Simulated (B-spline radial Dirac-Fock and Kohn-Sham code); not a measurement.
Photoemission from Hs³⁺ at 4000 eV, detector at θ = 45°, φ = 0°

System: the Hs³⁺ ion, [Rn] 5f14 6d4 7s1 (predicted ground configuration). Calculated with a radial atomic solver, using Dirac-Hartree-Slater photoionisation with a Latter tail; cross sections with all multipoles, angular parameters from the dipole term and its interference with E2. Thresholds are orbital energies of the model. For linearly polarised light dσ/dΩ = σ/(4π) [1 + β P₂(cos θ) + (δ + γ cos²θ) sin θ cos φ], with θ from the polarisation vector and φ the angle between the beam and the projection of the electron momentum on the plane normal to the polarisation. The dipole factor is 1 + βP₂ and the non-dipole term is the rest of the bracket. Open shells are filled statistically over j.

| subshell | threshold (eV) | σ (kb) | β | γ | δ | dipole factor | non-dipole term | dσ/dΩ (kb/sr) |
| --- | --- | --- | --- | --- | --- | --- | --- | --- |
| 4s | 2635.5 | 7.64 | 1.05 | 1.26 | 0.009 | 1.263 | +0.452 | 1.04 |
| 4p1/2 | 2416.7 | 7.43 | 1.14 | 1.20 | 0.005 | 1.285 | +0.428 | 1.01 |
| 4p3/2 | 1812.9 | 33.6 | 1.19 | 0.32 | 0.002 | 1.298 | +0.114 | 3.78 |
| 4d3/2 | 1467.0 | 44.7 | 1.06 | -0.07 | 0.016 | 1.265 | -0.013 | 4.45 |
| 4d5/2 | 1365.2 | 62.3 | 1.31 | -0.07 | 0.015 | 1.328 | -0.014 | 6.52 |
| 4f5/2 | 908.9 | 41.1 | 1.08 | 0.37 | 0.123 | 1.271 | +0.219 | 4.87 |
| 4f7/2 | 879.2 | 50.3 | 1.07 | 0.41 | 0.124 | 1.268 | +0.234 | 6.01 |
| 5s | 685.1 | 2.81 | 1.25 | 0.93 | -0.002 | 1.312 | +0.328 | 0.367 |
| 5p1/2 | 588.7 | 2.83 | 1.53 | 0.68 | -0.040 | 1.381 | +0.210 | 0.359 |
| 5p3/2 | 420.3 | 9.88 | 1.40 | 0.14 | -0.012 | 1.351 | +0.042 | 1.09 |
| 5d3/2 | 278.2 | 10.5 | 1.27 | -0.04 | 0.022 | 1.317 | 0.000 | 1.10 |
| 5d5/2 | 253.7 | 14.3 | 1.43 | 0.00 | 0.018 | 1.359 | +0.013 | 1.56 |
| 5f5/2 | 88.39 | 6.32 | 1.15 | 0.47 | 0.115 | 1.286 | +0.247 | 0.771 |
| 5f7/2 | 83.58 | 7.64 | 1.12 | 0.51 | 0.116 | 1.279 | +0.263 | 0.937 |
| 6s | 144.8 | 0.697 | 1.30 | 0.86 | -0.004 | 1.324 | +0.301 | 0.0901 |
| 6p1/2 | 111.6 | 0.633 | 1.58 | 0.56 | -0.039 | 1.395 | +0.171 | 0.0789 |
| 6p3/2 | 78.75 | 1.84 | 1.44 | 0.11 | -0.012 | 1.360 | +0.031 | 0.204 |
| 6d3/2 | 40.58 | 0.493 | 1.30 | -0.04 | 0.023 | 1.325 | +0.004 | 0.0522 |
| 6d5/2 | 37.75 | 0.642 | 1.45 | 0.02 | 0.018 | 1.363 | +0.019 | 0.0706 |
| 7s | 37.04 | 0.0587 | 1.30 | 0.84 | -0.004 | 1.326 | +0.296 | 0.00757 |
